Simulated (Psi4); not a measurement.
Input for Psi4:
```
memory 2 GB

molecule {
0 2
  Cl   -0.00000000   -0.00000000   -0.49281646
  O     0.00000000    0.00000000    1.04723499
}

set basis aug-cc-pvtz
set reference uks

energy('r2scan')
print_variables()
```

Estimate the number of basis functions that R2SCAN/aug-cc-pVTZ (Psi4 1.11) returns for this input.

96

Predict the total energy from R2SCAN/aug-cc-pVTZ.

-535.2892 Eh

Predict the nuclear repulsion energy from R2SCAN/aug-cc-pVTZ.

46.7310 Eh

The total energy belongs to the state on which the SCF converged, which isn't shown to be the lowest. The number of basis functions and the nuclear repulsion energy don't depend on the electronic state.
